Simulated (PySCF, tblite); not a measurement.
**A complex of arsenic trifluoride and phosphine**

A gas-phase complex of arsenic trifluoride and phosphine; neutral, singlet. The structure comes from a short search (4 tight-binding starts) and was relaxed by PBE0-D3(BJ)/def2-SVP; another way of binding may lie lower. Frequencies by PBE0-D3(BJ)/def2-SVP show no clear imaginary mode.

| part | name | SMILES | atoms | charge | multiplicity |
| --- | --- | --- | --- | --- | --- |
| 1 | arsenic trifluoride | F[As](F)F | 1–4 | 0 | 1 |
| 2 | phosphine | P | 5–8 | 0 | 1 |

```tsv
atom	part	x (Å)	y (Å)	z (Å)
F1	1	-0.250	1.533	0.762
As2	1	-0.863	0.041	0.126
F3	1	-0.001	0.121	-1.371
F4	1	0.320	-0.944	0.925
P5	2	-2.240	2.671	-1.359
H6	2	-3.072	3.150	-2.412
H7	2	-1.038	3.226	-1.882
H8	2	-2.508	3.762	-0.483
```

```tsv
contact	kind (by geometry)	distance (Å)	angle (°)
F4–As2···P5	pnictogen bond	3.319	160
```

Interaction energies are complex less parts, with the parts frozen as they stand in it; counterpoise-corrected, in kcal/mol (PySCF).

How strongly do the parts interact, level by level?


```csv
level,interaction,superposition error removed
PBE0-D3(BJ)/def2-TZVP,-3.75,-0.38
B3LYP-D3(BJ)/def2-TZVP,-3.53,-0.41
```

What holds them together? Decompose the PBE0-D3(BJ)/def2-TZVP energy: frozen parts, their antisymmetrised product, then relaxation.

electrostatic -8.0, Pauli repulsion +10.0, orbital relaxation -4.7, dispersion correction -1.4 kcal/mol, which sum to the value before the counterpoise correction; the Pauli term holds the exchange-correlation of the frozen density too. Of the attraction, 57 % is electrostatic, 33 % is orbital relaxation, 10 % is dispersion correction.

The parts were also relaxed and run alone, at the levels used for the complex: shieldings by PBE0/pcSseg-1; core levels by delta-SCF with SCAN, pcX-2 on the ionised atom and pcseg-1 elsewhere, spin-free X2C (2p3/2 is the spin-free 2p value less a third of a first-order spin-orbit splitting).

How do these values change when the complex forms?


```
                property   alone  in the complex  change
         F4–As2 bond (Å)   1.726           1.734  +0.009
  shielding of As2 (ppm)   990.0          1010.8   +20.8
   shielding of P5 (ppm)   583.3           560.0   -23.2
   shielding of F4 (ppm)   198.7           204.9    +6.1
   F1 1s core level (eV)  692.79          692.20   -0.59
P5 2p3/2 core level (eV)  137.10          137.30   +0.20
```

What are the binding energy from relaxed parts (PBE0-D3(BJ)/def2-TZVP), and ΔH and ΔG of association at 298.15 K and 1 atm?

-3.35 kcal/mol, -2.42 with zero-point energy; ΔH -2.0 and ΔG +5.7 kcal/mol, from harmonic vibrations by PBE0-D3(BJ)/def2-SVP with low modes damped.

Shieldings and excitations lack spin-orbit coupling, which matters at and next to atoms heavier than Zn.

The 5 runs behind this took 6.8 min in all, one thread each of Arm Neoverse V1 on a shared host, launched as `OMP_NUM_THREADS=1 python cluster_run.py task.json out`.
